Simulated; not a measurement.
The numbers below are computed, except where a source is named.
Initial-state core-level shifts of neutral lawrencium when its valence configuration changes from [Rn] 5f14 7s2 7p1. Level of theory: Dirac Kohn-Sham, PBE, spin-unpolarised, spherical densities, point nucleus; open shells fill j = l - 1/2 first (a radial shooting solver on a logarithmic mesh with Libxc functionals). Shifts are changes of the shell-averaged eigenvalues in eV (positive: less bound).

| valence | 1s | 4s | 4p | 5p |
|---|---|---|---|---|
| 5f14 7s1 7p2 | -1.255 | -1.242 | -1.242 | -1.244 |
| 5f14 6d1 7s2 | +2.142 | +2.174 | +2.175 | +2.196 |
| 5f13 7s2 7p2 | -8.285 | -9.029 | -9.016 | -8.798 |
| 5f13 6d1 7s2 7p1 | -5.694 | -6.391 | -6.377 | -6.146 |
| 5f13.5 6d1 7s2 7p0.5 | -1.670 | -1.988 | -1.981 | -1.869 |
| 5f13.5 6d0.5 7s2 7p1 | -2.844 | -3.182 | -3.176 | -3.073 |
| 5f12 6d2 7s2 7p1 | -11.475 | -12.944 | -12.911 | -12.352 |
| 5f12.5 6d2 7s2 7p0.5 | -7.305 | -8.356 | -8.333 | -7.944 |
| 5f14 6d0.5 7s2 7p0.5 | +1.129 | +1.146 | +1.146 | +1.157 |

Cost: 10 timed runs behind this needed 0.31 to 0.35 s of wall time each (median 0.34 s), on one thread (processor not recorded).
